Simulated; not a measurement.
Results of a calculation; reference values are marked as such.
Species: Ra III. Configuration: [Rn]. Level of theory: scalar-relativistic Kohn-Sham, r2SCAN, spin-polarised, spherical densities, finite nucleus; meta-GGA in the generalised Kohn-Sham scheme; Fermi nuclear charge, rms radius 5.7211 fm (a radial shooting solver on a logarithmic mesh with Libxc functionals).

Unscreened Slater integrals over Kohn-Sham orbitals (cm^-1). They are taken over the spin-up orbitals.

F0(6p,6p): 96090
F2(6p,6p): 52660
F0(6p,6s): 104690
G1(6p,6s): 65927
F0(6p,5d): 117360
F2(6p,5d): 38613
G1(6p,5d): 12333
G3(6p,5d): 11409
F0(6s,6s): 117390
F0(6s,5d): 138640
G2(6s,5d): 24930
F0(5d,5d): 198400
F2(5d,5d): 105030
F4(5d,5d): 71166

Time and hardware: the calculation behind this took 0.33 s (wall time) on one thread (processor not recorded).
